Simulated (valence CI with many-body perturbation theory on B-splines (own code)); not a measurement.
Forbidden lines of Mc34+

Computed by relativistic CI+MBPT: three valence electrons over a frozen Dirac-Fock core [Xe] 4f14 5d10, a basis of 7 s, 7 p, 7 d, 7 f, 4 g, 2 h functions for each j, with the one-electron correlation potential Σ1 (screened to all orders), the two-electron term Σ2, the three-electron term Σ3, Breit, model QED; selected single and double excitations, second order for the rest, scaled by the run's own slope (own B-spline code, finite nucleus).

No measured spectrum was set against this ion. As an estimate, large intervals hold to a few tenths of a per cent, small ones and those within an open d or f shell to about a per cent. Excitations out of the core, of the other parity, are not computed and may begin above about 173 eV (a cautious bound); beyond it only levels of the ground parity were kept, without lifetimes. The start configuration was taken from a lighter ion of the sequence.

Lines 51 to 100 of 120 in falling wavelength, among levels below 1392500 cm⁻¹, chosen from the decays that carry over 1 % of a level's rate. Wavelengths and rates use the calculated energies. Weak lines are less certain than strong ones. Lines between different terms over intervals too small for the method are left out, as are lines whose strength nearly cancels. Where a level lies close to another of its J and parity, the split of strength between their lines is uncertain.

Levels are named by their leading jj configuration (3d3/2^4 stands for four electrons in 3d with j = 3/2), which in mixed levels can hold well under half, so a name can repeat and another be missing. Letters in brackets count levels of one name in rising energy.

```
λ vac (Å)                       Upper                       Lower  Type   A (s⁻¹)  Branch %
     1262   (5f5/2^2 5f7/2) J=5/2 [b]             (5f5/2^3) J=5/2    M1  5.04e+03      56.8
     1250   (5f5/2^2 5f7/2) J=3/2 [b]             (5f5/2^3) J=5/2    M1  2.90e+03      91.8
     1237  (5f5/2 5f7/2^2) J=11/2 [b]  (5f5/2^2 5f7/2) J=11/2 [b]    M1  5.80e+03      63.3
     1223       (5f5/2 5f7/2^2) J=1/2   (5f5/2^2 5f7/2) J=3/2 [b]    M1  8.91e+03      80.9
     1220       (5f5/2 5f7/2^2) J=1/2       (5f5/2^2 5f7/2) J=1/2    M1  1.13e+03      10.3
     1196   (5f5/2 5f7/2^2) J=7/2 [a]   (5f5/2^2 5f7/2) J=7/2 [a]    M1  3.26e+03      22.0
     1194   (5f5/2 5f7/2^2) J=5/2 [a]   (5f5/2^2 5f7/2) J=7/2 [b]    M1  1.86e+03      16.2
     1190      (5f5/2 5f7/2^2) J=15/2      (5f5/2^2 5f7/2) J=13/2    M1  5.74e+03      55.8
     1189  (5f5/2 5f7/2^2) J=13/2 [b]  (5f5/2^2 5f7/2) J=11/2 [b]    M1  2.66e+03      41.2
     1185   (5f5/2 5f7/2^2) J=9/2 [b]   (5f5/2^2 5f7/2) J=7/2 [b]    M1  1.11e+04      69.3
     1179  (5f5/2 5f7/2^2) J=11/2 [a]      (5f5/2^2 5f7/2) J=13/2    M1  7.81e+02       6.9
     1160   (5f5/2 5f7/2^2) J=7/2 [a]   (5f5/2^2 5f7/2) J=5/2 [a]    M1  9.23e+03      62.3
     1137   (5f5/2^2 5f7/2) J=7/2 [c]   (5f5/2^2 5f7/2) J=9/2 [a]    M1  5.39e+01       1.0
     1133   (5f5/2 5f7/2^2) J=3/2 [a]   (5f5/2^2 5f7/2) J=3/2 [a]    M1  1.44e+04      80.3
     1125   (5f5/2 5f7/2^2) J=3/2 [a]   (5f5/2^2 5f7/2) J=5/2 [a]    M1  2.15e+03      12.0
     1107   (5f5/2 5f7/2^2) J=3/2 [b]   (5f5/2^2 5f7/2) J=3/2 [b]    M1  4.78e+03      23.4
     1107             (5f7/2^3) J=9/2   (5f5/2 5f7/2^2) J=7/2 [a]    M1  8.48e+03      34.8
     1106   (5f5/2 5f7/2^2) J=9/2 [a]   (5f5/2^2 5f7/2) J=9/2 [a]    M1  1.25e+04      65.0
     1105   (5f5/2 5f7/2^2) J=3/2 [b]       (5f5/2^2 5f7/2) J=1/2    M1  9.48e+03      46.4
     1103             (5f7/2^3) J=9/2  (5f5/2 5f7/2^2) J=11/2 [a]    M1  2.76e+03      11.3
     1098   (5f5/2 5f7/2^2) J=3/2 [b]   (5f5/2^2 5f7/2) J=5/2 [b]    M1  2.69e+03      13.2
     1097  (5f5/2 5f7/2^2) J=13/2 [a]  (5f5/2^2 5f7/2) J=11/2 [a]    M1  2.10e+04      91.7
     1065   (5f5/2^2 5f7/2) J=9/2 [a]             (5f5/2^3) J=9/2    M1  8.66e+03      99.6
     1056  (5f5/2 5f7/2^2) J=13/2 [b]      (5f5/2^2 5f7/2) J=15/2    M1  9.12e+02      14.1
     1045   (5f5/2 5f7/2^2) J=5/2 [b]   (5f5/2^2 5f7/2) J=3/2 [b]    M1  4.50e+03      17.8
     1042  (5f5/2 5f7/2^2) J=11/2 [a]   (5f5/2^2 5f7/2) J=9/2 [a]    M1  7.23e+03      64.2
     1041   (5f5/2 5f7/2^2) J=5/2 [a]   (5f5/2^2 5f7/2) J=7/2 [a]    M1  3.01e+03      26.2
     1040             (5f7/2^3) J=9/2   (5f5/2 5f7/2^2) J=9/2 [a]    M1  9.68e+03      39.6
     1039   (5f5/2 5f7/2^2) J=7/2 [a]   (5f5/2^2 5f7/2) J=9/2 [a]    M1  2.32e+02       1.6
     1037   (5f5/2 5f7/2^2) J=5/2 [b]   (5f5/2^2 5f7/2) J=5/2 [b]    M1  9.88e+03      39.0
     1035   (5f5/2 5f7/2^2) J=9/2 [b]   (5f5/2^2 5f7/2) J=7/2 [a]    M1  1.48e+03       9.2
     1021   (5f5/2 5f7/2^2) J=5/2 [a]   (5f5/2^2 5f7/2) J=3/2 [a]    M1  3.92e+03      34.1
     1016            (5f7/2^3) J=15/2  (5f5/2 5f7/2^2) J=13/2 [a]    M1  1.70e+04      72.2
     1015   (5f5/2^2 5f7/2) J=5/2 [b]             (5f5/2^3) J=3/2    M1  3.77e+03      42.6
     1014   (5f5/2 5f7/2^2) J=5/2 [a]   (5f5/2^2 5f7/2) J=5/2 [a]    M1  1.33e+03      11.6
     1013             (5f7/2^3) J=9/2   (5f5/2^2 5f7/2) J=7/2 [c]    M1  1.35e+03       5.5
     1010      (5f5/2 5f7/2^2) J=17/2      (5f5/2^2 5f7/2) J=15/2    M1  5.77e+03      97.7
     1009       (5f5/2^2 5f7/2) J=1/2             (5f5/2^3) J=3/2    M1  6.64e+03      98.7
     1007   (5f5/2^2 5f7/2) J=3/2 [b]             (5f5/2^3) J=3/2    M1  1.16e+02       3.7
    998.2   (5f5/2 5f7/2^2) J=5/2 [c]   (5f5/2^2 5f7/2) J=7/2 [c]    M1  7.58e+03      46.8
    980.5   (5f5/2 5f7/2^2) J=9/2 [c]   (5f5/2^2 5f7/2) J=9/2 [b]    M1  2.52e+03      29.4
    955.3   (5f5/2 5f7/2^2) J=5/2 [b]   (5f5/2^2 5f7/2) J=7/2 [b]    M1  3.89e+03      15.4
    952.1       (5f5/2 5f7/2^2) J=1/2   (5f5/2^2 5f7/2) J=3/2 [a]    M1  8.59e+02       7.8
    945.5   (5f5/2 5f7/2^2) J=7/2 [b]   (5f5/2^2 5f7/2) J=5/2 [b]    M1  8.51e+03      71.4
    943.7  (5f5/2 5f7/2^2) J=11/2 [b]      (5f5/2^2 5f7/2) J=13/2    M1  9.67e+02      10.6
    942.1   (5f5/2 5f7/2^2) J=9/2 [a]  (5f5/2^2 5f7/2) J=11/2 [a]    M1  2.15e+03      11.1
    938.7   (5f5/2^2 5f7/2) J=7/2 [a]             (5f5/2^3) J=9/2    M1  2.09e+03      87.8
    915.8  (5f5/2 5f7/2^2) J=13/2 [b]      (5f5/2^2 5f7/2) J=13/2    M1  2.67e+03      41.3
    897.4   (5f5/2 5f7/2^2) J=7/2 [c]   (5f5/2^2 5f7/2) J=9/2 [b]    M1  5.72e+03      24.8
    895.4  (5f5/2 5f7/2^2) J=11/2 [a]  (5f5/2^2 5f7/2) J=11/2 [a]    M1  2.56e+03      22.7
```

Cost: the calculation behind this took 96 s of wall time on one thread of Intel Xeon at 2.3 GHz. The host was shared, so the time is rough.
